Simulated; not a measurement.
Values are calculated unless marked as measured or tabulated.
No40+, 62 electrons, occupied as [Kr] 4d10 4f14 5s2 (the NIST ground configuration). Code: a radial shooting solver on a logarithmic mesh with Libxc functionals. Model: Dirac Kohn-Sham, PBEsol, spin-unpolarised, spherical densities, finite nucleus; Fermi nuclear charge, rms radius 5.9 fm (estimated from 0.836 A^(1/3) + 0.57 fm).

Normalised radial functions P(r) = r R(r) (large component), r in bohr:

| r | 4d3/2 |
|---|---|
| 0.001208 | 0.0005 |
| 0.001373 | 0.0006 |
| 0.00156 | 0.0008 |
| 0.001773 | 0.0010 |
| 0.002015 | 0.0014 |
| 0.00229 | 0.0018 |
| 0.002603 | 0.0024 |
| 0.002958 | 0.0031 |
| 0.003362 | 0.0042 |
| 0.003791 | 0.0054 |
| 0.004309 | 0.0073 |
| 0.004897 | 0.0097 |
| 0.005566 | 0.0130 |
| 0.006326 | 0.0174 |
| 0.00719 | 0.0234 |
| 0.008171 | 0.0313 |
| 0.009287 | 0.0419 |
| 0.01056 | 0.0560 |
| 0.012 | 0.0747 |
| 0.01363 | 0.0992 |
| 0.0155 | 0.1311 |
| 0.01761 | 0.1722 |
| 0.02002 | 0.2246 |
| 0.02275 | 0.2902 |
| 0.02586 | 0.3712 |
| 0.02939 | 0.4687 |
| 0.0334 | 0.5830 |
| 0.03796 | 0.7124 |
| 0.04315 | 0.8526 |
| 0.04904 | 0.9954 |
| 0.05574 | 1.1279 |
| 0.06335 | 1.2326 |
| 0.072 | 1.2871 |
| 0.08183 | 1.2668 |
| 0.093 | 1.1478 |
| 0.1057 | 0.9123 |
| 0.1201 | 0.5552 |
| 0.1365 | 0.0899 |
| 0.1552 | -0.4479 |
| 0.1764 | -1.0015 |
| 0.2005 | -1.5004 |
| 0.226 | -1.8557 |
| 0.2569 | -2.0628 |
| 0.292 | -2.0696 |
| 0.3318 | -1.8903 |
| 0.3771 | -1.5741 |
| 0.4286 | -1.1912 |
| 0.4872 | -0.8136 |
| 0.5537 | -0.4966 |
| 0.6293 | -0.2674 |
| 0.7153 | -0.1252 |
| 0.8129 | -0.0500 |
| 0.9239 | -0.0167 |
| 1.05 | -0.0046 |
| 1.193 | -0.0010 |
| 1.356 | -0.0002 |
| 1.542 | 0.0000 |

4d3/2: eigenvalue -2432.8 eV, 1 radial node at r = 0.140 bohr, <r> = 0.292 bohr, 90 % of the charge inside 0.430 bohr.

The run behind this took 0.11 s of wall time on one thread of Intel Xeon Platinum 8375C. The host was shared, so the time is rough.
